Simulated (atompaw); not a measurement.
# LDA (PW92) PAW (atompaw) dataset for rhenium, scalar-relativistic all-electron reference.

The input file (atompaw 4.2.0.5):

```
Re 75
LDA-PW scalarrelativistic loggrid 2001 logderivrange -2 5 176
6 6 5 4 0 0
6 1 0
5 2 5
0 0 0
c
c
c
c
c
v
c
c
c
c
v
c
c
v
c
2
3.00 2.75 2.65 2.90
y
2.25
n
y
2
n
y
-0.05
n
custom polynom vanderbiltortho besselshape
3 1 troulliermartins
2.70
3.00
3.00
3.00
3.00
3.00
PWSCFOUT
UPFDX 0.0125d0 UPFXMIN -7.d0 UPFZMESH 75.d0
END
```

Command:

```bash
atompaw < Re.input > Re.log
```

The program printed (summary file):

```
[... start of the log left out ...]
   Valence                  :     -655.56561818052592

 PAW parameters:
       lmax =            2
         rc =    3.0181283919792654
        irc =         1522
   rc_shape =    2.7612595444056787
    rc_vloc =    2.6501944470576082
    rc_core =    2.9166199790365317
   Vloc: Norm-conserving Troullier-Martins with l= 3;e=   1.0000E+00
   Projector type: polynomial pseudization + Vanderbilt ortho.
   Bessel compensation charge shape zeroed at   2.7613E+00

 Number of basis functions     6
 No.   n  nodes  l      Energy         Cp coeff         Occ
  1    6    5    0   -0.4523450E+00  0.3437720E+02  0.2000000E+01
  2  999    6    0    0.2250000E+01  0.7348387E+00  0.0000000E+00
  3    6    4    1   -0.1053078E+00  0.1334805E+03  0.0000000E+00
  4  999    5    1    0.2000000E+01  0.2520798E-01  0.0000000E+00
  5    5    2    2   -0.4094247E+00 -0.5814613E+02  0.5000000E+01
  6  999    3    2   -0.5000000E-01 -0.1044277E+01  0.0000000E+00

 Eigenvalues of overlap operator (in the basis of projectors):
    1       -3.32385268E-02
    2        1.46702079E-03
    3        9.48231184E-02
    4        3.22683078E+02
    5        4.72057219E+02
    6        9.29077745E+02

The overlap operator has at least one negative eigenvalue!
It might be not positive definite...
Program is stopping.
This probably means that your projectors are too similar
or that your PAW basis is incomplete.
Advice: try to change your input parameters (f.i. : reference energies).
```

The run stopped because the overlap operator built from these waves and projectors is not positive definite.

The run took about 13 s on one core of a shared server CPU.
